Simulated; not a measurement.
Input:
A basis named .json is the Basis Set Exchange file of that set.

Input:
```yaml
crystal:
  periodic: [false, false, false]
  atoms:
    - {symbol: N, position_ang: [0.12844904, 1.02940642, -0.63494246]}
    - {symbol: H, position_ang: [-0.20449131, 0.91429197, -1.58578061]}
    - {symbol: H, position_ang: [-0.39642999, 1.78628645, -0.21088064]}
    - {symbol: H, position_ang: [1.10152442, 1.31131656, -0.67789342]}
    - {symbol: F, position_ang: [-0.15013623, -1.20321022, 0.74214542]}
    - {symbol: H, position_ang: [-0.04852034, -0.38884796, 0.23984315]}
basis:
  gaussian:
    orbitals: aug-cc-pVTZ
    fitting: {mean_field: def2-universal-jkfit, correlation: aug-cc-pVTZ-RIFIT.json}
magnetization: {spin_polarized: true, initial_magnetization: 2}
correlation: {method: mp2, electrons: outside_noble_gas}
```

**Question.** Which total energy does the run end on?

**Answer.** -156.54759 Eh (RI-MP2/aug-cc-pVTZ). This is the triplet of the NH₃···HF complex at the given geometry (unrestricted reference, ⟨S²⟩ = 2.01), an excited state; the ground state is a closed-shell singlet. The basis has 184 functions.
